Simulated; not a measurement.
The nobelium ion No53+, 49 electrons, occupied as [Kr] 4d10 4f3.

Calculated with a radial shooting solver on a logarithmic mesh with Libxc functionals: scalar-relativistic Kohn-Sham, PBE, spin-polarised, spherical densities, finite nucleus; open shells are filled with parallel spins first (spin-orbit coupling, left out, can overturn this in heavy ions); Fermi nuclear charge, rms radius 5.9 fm (estimated from 0.836 A^(1/3) + 0.57 fm).

Energy parts (hartree):
total: -34583.1102
kinetic: 43171.3344
electron-nucleus: -84669.0522
Hartree: 7375.6129
exchange-correlation: -461.0053

Orbitals (lengths in bohr, moments of r in powers of bohr; <r^-3> diverges for s and p1/2):
orbital,occ.,eigenvalue (hartree),<r^-3>,<r^4>,<r>
1s down,1,-5606.640,-,1.106e-07,0.01161
1s up,1,-5606.640,-,1.106e-07,0.01161
2s up,1,-1169.834,-,0.00001431,0.04869
2s down,1,-1169.826,-,0.00001430,0.04869
2p up,3,-950.9355,74740,0.00001471,0.04691
2p down,3,-950.9270,74740,0.00001471,0.04691
3s up,1,-374.5036,-,0.0004908,0.1255
3s down,1,-374.2808,-,0.0004900,0.1254
3p up,3,-314.8063,19190,0.0006329,0.1318
3p down,3,-314.5579,19220,0.0006316,0.1318
3d up,5,-271.6885,1915,0.0004900,0.1205
3d down,5,-271.4949,1918,0.0004886,0.1204
4s up,1,-161.9897,-,0.007880,0.2580
4s down,1,-161.6771,-,0.007901,0.2582
4p up,3,-141.0985,6153,0.01073,0.2772
4p down,3,-140.8202,6134,0.01076,0.2774
4d up,5,-124.1566,600.6,0.01157,0.2785
4d down,5,-123.8768,598.3,0.01161,0.2789
4f up,3,-109.1750,149.1,0.008734,0.2567
4f down,0,-108.8256,148.8,0.008796,0.2571

The highest occupied level is 4f up at -2970.8 eV. Spin moment in Bohr magnetons: 3. The electron density at the nucleus is 1.634e+07 e/bohr^3 (large components only). For comparison, the ionisation energy in NIST's Atomic Spectra Database is 2950 eV (theoretical). In exact Kohn-Sham theory the highest level is minus the ionisation energy, but local and semilocal functionals leave it too shallow, through self-interaction and a potential that decays too fast; potentials with the right tail come closer.

The calculation behind this took 0.21 s on one thread (processor not recorded).
